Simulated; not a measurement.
Results of a calculation; reference values are marked as such.
Problem. Lr I, configuration [Rn] 5f14 7s2 7p1 (the NIST ground configuration). Code: a radial shooting solver on a logarithmic mesh with Libxc functionals. Model: Dirac Kohn-Sham, LDA (Slater exchange, Perdew-Wang correlation), spin-unpolarised, spherical densities, finite nucleus; open shells fill j = l - 1/2 first; Fermi nuclear charge, rms radius 5.95 fm (estimated from 0.836 A^(1/3) + 0.57 fm). Some entries of the table are withheld. Estimate them.

orbital  occ.  eigenvalue (hartree)  <1/r> (bohr^-1)  <r> (bohr)
1s1/2       2             -5627.952            152.4     0.01144
2s1/2       2             -1099.564            39.68     0.04707
2p1/2       2             -1066.906            39.85     0.03734
2p3/2       4             -816.1707            26.01     0.04919
3s1/2       2             -287.1673            14.20      0.1234
3p1/2       2             -271.6689            14.16      0.1150
3p3/2       4             -212.2250            10.47      0.1361
3d3/2       4             -187.7626            10.38      0.1165
3d5/2       6             -176.6114            9.734      0.1225
4s1/2       2             -77.74906            6.089      0.2658
4p1/2       2             -70.41875            5.993      0.2621
4p3/2       4             -54.06027            4.728      0.3020
4d3/2       4             -42.49111            4.560      0.2948
4d5/2       6             -39.64010            4.332      0.3061
4f5/2       6             -24.38034            4.103      0.2873
4f7/2       8             -23.57426            4.017      0.2927
5s1/2       2             -18.24652            2.786      0.5357
5p1/2       2             -15.14207            2.677      0.5494
5p3/2       4             -10.76853            2.185      0.6329
5d3/2       4              -6.22740              (1)      0.6866
5d5/2       6              -5.58769              (2)      0.7147
6s1/2       2              -2.65617            1.155       1.176
6p1/2       2                   (3)            1.031       1.301
6p3/2       4                   (4)           0.8144       1.587
5f5/2       6              -0.55064            1.367      0.9768
5f7/2       8              -0.45286            1.322       1.013
7s1/2       2              -0.23057           0.3771       3.340
6d3/2       0              -0.11635           0.4793       2.739
7p1/2       1              -0.09205           0.2821       4.436
6d5/2       0              -0.08763           0.4334       3.036
7p3/2       0              -0.05284           0.2225       5.578

Solution. 
(1) 5d3/2 <1/r> (bohr^-1): 1.967
(2) 5d5/2 <1/r> (bohr^-1): 1.872
(3) 6p1/2 eigenvalue (hartree): -1.70709
(4) 6p3/2 eigenvalue (hartree): -1.02608

Time and hardware: the calculation behind this took 0.24 s of wall time on one thread (processor not recorded).
